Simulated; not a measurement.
Values are calculated unless marked as measured or tabulated.
Hg4+, 76 electrons, occupied as [Xe] 4f14 5d8. Level of theory: Dirac Kohn-Sham, PBE, spin-unpolarised, spherical densities, point nucleus; open shells fill j = l - 1/2 first (a radial shooting solver on a logarithmic mesh with Libxc functionals).

Unscreened Slater integrals over Kohn-Sham orbitals (eV). Large and small components are both included. Empty in this configuration: 6s1/2.

integral,value
"F0(5d5/2,5d5/2)",18.089
"F2(5d5/2,5d5/2)",9.5295
"F4(5d5/2,5d5/2)",6.3745
"F0(5d5/2,5d3/2)",18.347
"F2(5d5/2,5d3/2)",9.6563
"G2(5d5/2,5d3/2)",9.6427
"G4(5d5/2,5d3/2)",6.4522
"F0(5d5/2,5p3/2)",20.128
"F2(5d5/2,5p3/2)",10.244
"G1(5d5/2,5p3/2)",12.551
"G3(5d5/2,5p3/2)",7.8155
"F0(5d5/2,5p1/2)",20.706
"G3(5d5/2,5p1/2)",7.1892
"F0(5d5/2,6s1/2)",13.402
"G2(5d5/2,6s1/2)",3.1505
"F0(5d3/2,5d3/2)",18.619
"F2(5d3/2,5d3/2)",9.8050
"F0(5d3/2,5p3/2)",20.506
"F2(5d3/2,5p3/2)",10.553
"G1(5d3/2,5p3/2)",13.111
"G3(5d3/2,5p3/2)",8.1654
"F0(5d3/2,5p1/2)",21.128
"G1(5d3/2,5p1/2)",12.232
"F0(5d3/2,6s1/2)",13.485
"G2(5d3/2,6s1/2)",2.9219
"F0(5p3/2,5p3/2)",23.218
"F2(5p3/2,5p3/2)",12.542
"F0(5p3/2,5p1/2)",24.203
"G2(5p3/2,5p1/2)",12.703
"F0(5p3/2,6s1/2)",14.026
"G1(5p3/2,6s1/2)",1.3263
"F0(5p1/2,5p1/2)",25.380
"F0(5p1/2,6s1/2)",14.199
"G1(5p1/2,6s1/2)",1.0582
"F0(6s1/2,6s1/2)",11.561

Time and hardware: the calculation behind this took 0.17 s of wall time on one thread of Arm Neoverse V2. The host was shared with other jobs.
